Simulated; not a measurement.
The nuclear charge of neutral lawrencium is varied continuously with 103 electrons held in [Rn] 5f14 7s2 7p1. Calculated with a radial shooting solver on a logarithmic mesh with Libxc functionals: scalar-relativistic Kohn-Sham, r2SCAN, spin-polarised, spherical densities, finite nucleus; open shells are filled with parallel spins first (spin-orbit coupling, left out, can overturn this in heavy ions); meta-GGA in the generalised Kohn-Sham scheme; Fermi nuclear charge, rms radius 5.95 fm (estimated from 0.836 A^(1/3) + 0.57 fm). By the Hellmann-Feynman theorem dE/dZ = E(electron-nucleus)/Z, the electronic potential at the nucleus (averaged over a nucleus of fixed radius). The scalar-relativistic energy here is not variational (the density holds large components alone), so the two differ by a part that grows with Z.

Z = 102.75: E (hartree) -37257.1585; E(electron-nucleus)/Z (hartree) -939.806; HOMO 7p; e(HOMO) (eV) -1.082; <r> HOMO (bohr) 5.532
Z = 103: E (hartree) -37496.5733; E(electron-nucleus)/Z (hartree) -944.078; HOMO 7p; e(HOMO) (eV) -2.209; <r> HOMO (bohr) 5.044
Z = 103.25: E (hartree) -37737.0991; E(electron-nucleus)/Z (hartree) -948.363; HOMO 7p; e(HOMO) (eV) -3.474; <r> HOMO (bohr) 4.692
Z = 103.5: E (hartree) -37978.7401; E(electron-nucleus)/Z (hartree) -952.663; HOMO 7p; e(HOMO) (eV) -4.857; <r> HOMO (bohr) 4.417
Z = 103.75: E (hartree) -38221.5004; E(electron-nucleus)/Z (hartree) -956.979; HOMO 7p; e(HOMO) (eV) -6.345; <r> HOMO (bohr) 4.193
Z = 104: E (hartree) -38465.3845; E(electron-nucleus)/Z (hartree) -961.311; HOMO 7p; e(HOMO) (eV) -7.929; <r> HOMO (bohr) 4.005

The central difference of E at Z = 103 is -959.881 hartree, to compare with the third column; the second derivative is -17.8 hartree.

Time and hardware: 6 timed runs behind this took 0.33 to 0.35 s of wall time each (median 0.35 s), on one thread (processor not recorded).
